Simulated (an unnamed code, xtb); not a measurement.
# C3H7ClGeSi: 6 structures ranked

6 gas-phase structures of C3H7ClGeSi, from a drawn sample of its isomers (lower ones may exist). Each was relaxed with GFN2-xTB; where two conformers were screened, the lower at r2SCAN-D4/def2-SVP is listed:

A. `[CH3][Ge@H]([Cl])[C]#C[SiH3]`, a singlet
B. `CC#[C][Ge@H]([SiH3])[Cl]`, a singlet
C. `C#CC[SiH2][GeH2][Cl]`, a singlet
D. `C#CC[Si@H](Cl)[GeH3]`, a singlet
E. `C#C[CH2][Ge@H]([SiH3])[Cl]`, a singlet
F. `CC#C[SiH2][GeH2][Cl]`, a singlet

Task: Which do you expect lowest at r2SCAN-D4/def2-SVP, and how would the others follow?

Result: Calculated order at r2SCAN-D4/def2-SVP: A (0.0), F (1.4), B (19.2), D (28.5), C (52.2), E (52.8) kJ/mol. Less than 1 kcal/mol parts A and F; C and E, so the order within those pairs means little.

Energies above the lowest of each column, in kJ/mol; the last columns are at PBE-D3(BJ)/def2-SVP geometries (a dash: not run or not comparable):

| structure | GFN2-xTB | HF/STO-3G | r2SCAN-D4/def2-SVP | PBE-D3(BJ)/def2-SVP | CCSD(T)/def2-SVP + ΔMP2/def2-TZVPP |
| --- | --- | --- | --- | --- | --- |
| A | 53.9 | 0.0 | 0.0 | 11.0 | 0.0 |
| F | 1.6 | 33.7 | 1.4 | 0.0 | 24.1 |
| B | 0.0 | 28.0 | 19.2 | 17.6 | 36.8 |
| D | 67.8 | 74.3 | 28.5 | 19.4 | 42.3 |
| C | 40.7 | 86.0 | 52.2 | 44.8 | 69.0 |
| E | 34.2 | 97.2 | 52.8 | 46.5 | – |

CCSD(T)/def2-SVP + ΔMP2/def2-TZVPP puts A lowest of those it was run on; GFN2-xTB picks B, PBE-D3(BJ)/def2-SVP picks F. Flexible structures stand in one conformer each, not always the lowest. Frequencies (GFN2-xTB) were run for A, B, C, D, F alone. ΔMP2 is the change of the MP2 energy from the smaller to the larger basis.

Over these structures GFN2-xTB departs from r2SCAN-D4/def2-SVP by 26.2 kJ/mol on average once a common shift is removed. The r2SCAN-D4/def2-SVP energy: about 2.2 s on a shared host (unnamed code).

Hardware used for the timed runs behind this: 4 threads of Arm Neoverse V1. The machines were shared, and the unnamed code was a development build.
